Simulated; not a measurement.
Results of a calculation; reference values are marked as such.
All-electron atom: Xe+ in [Kr] 4d10 5s2 5p5. Code: a radial shooting solver on a logarithmic mesh with Libxc functionals. Model: scalar-relativistic Kohn-Sham, AM05, spin-polarised, spherical densities, finite nucleus; open shells are filled with parallel spins first (spin-orbit coupling, left out, can overturn this in heavy ions); Fermi nuclear charge, rms radius 4.7859 fm.

Local quantities along the radius. ELF = 1/(1 + alpha^2) is the electron localisation function; alpha = (tau - tau_W)/tau_unif compares the Pauli kinetic energy density with that of the uniform gas (summed over spins). tau is taken from the large components.

| r (bohr) | ELF | alpha |
|---|---|---|
| 0.002507 | 0.999 | 0.02658 |
| 0.003344 | 0.999 | 0.02979 |
| 0.004425 | 0.999 | 0.03497 |
| 0.005901 | 0.998 | 0.04394 |
| 0.007808 | 0.997 | 0.05930 |
| 0.01041 | 0.992 | 0.08928 |
| 0.01378 | 0.978 | 0.1498 |
| 0.01838 | 0.921 | 0.2926 |
| 0.02432 | 0.724 | 0.6181 |
| 0.03243 | 0.405 | 1.211 |
| 0.04291 | 0.330 | 1.426 |
| 0.05724 | 0.542 | 0.9184 |
| 0.07573 | 0.738 | 0.5961 |
| 0.101 | 0.680 | 0.6861 |
| 0.1336 | 0.382 | 1.273 |
| 0.1782 | 0.407 | 1.207 |
| 0.2358 | 0.711 | 0.6376 |
| 0.3146 | 0.712 | 0.6353 |
| 0.4162 | 0.251 | 1.726 |
| 0.5551 | 0.422 | 1.171 |
| 0.7345 | 0.767 | 0.5510 |
| 0.9796 | 0.586 | 0.8404 |
| 1.296 | 0.272 | 1.635 |
| 1.729 | 0.543 | 0.9174 |
| 2.287 | 0.791 | 0.5147 |
| 3.051 | 0.645 | 0.7419 |
| 4.037 | 0.214 | 1.915 |
| 5.384 | 0.014 | 8.482 |
| 7.124 | 0.000 | 67.36 |

On this mesh the ELF has minima near r = 0.037, 0.15, 0.48, 1.3 bohr, which separate the shells, and maxima near 0.087 (0.75), 0.27 (0.76), 0.73 (0.77), 2.3 (0.79).

Self-consistent cycle (total energy in hartree, residual of the potential): 1: -7440.127068, 3e+00; 2: -7440.703508, 2e+00; 3: -7440.883112, 3e-01; 4: -7440.891662, 2e-02; 5: -7440.891991, 9e-03; 6: -7440.892353, 1e-03; 7: -7440.892332, 4e-04; 8: -7440.892332, 1e-04; 9: -7440.892332, 9e-06; 10: -7440.892332, 4e-06; 11: -7440.892332, 4e-07; 12: -7440.892332, 4e-09.

The run behind this took 0.21 s of wall time on one thread of Arm Neoverse V2. The host was shared with other jobs, which can slow a run.
